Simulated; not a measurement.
The structure below was handed to an optimiser as a first guess. CH6Cl2Si2 (intended: SMILES [SiH3]C([SiH3])(Cl)Cl), positions of C2 and Cl5 exchanged.

```xyz
11

Si     1.3817     0.7244     0.0349
C     -0.2844    -0.1483    -2.2721
Si    -1.4604    -0.3041     0.4578
Cl     0.7135    -2.1414    -0.4126
Cl     0.0906    -0.4834    -0.5667
H      0.8694     2.0969    -0.0933
H      2.6013     0.5806    -0.7737
H      1.6950     0.4480     1.4449
H     -2.4746    -1.2562    -0.0185
H     -1.9788     1.0662     0.3305
H     -1.1532    -0.5827     1.8687
```
Charge 0, spin multiplicity 1.

Method: PBE0/def2-TZVP, restricted.

Convergence was not reached. Cause: geometry relaxation did not converge after 150 steps: max|allowed force component| = 1.10e-2 eV/Å (threshold 4.0e-3). Raise `relax.max_steps` over both its present limit and 150, loosen `relax.f_tol`, or start from a geometry closer to equilibrium. Where ….

It made 150 energy evaluations.

Keys are those of the program.
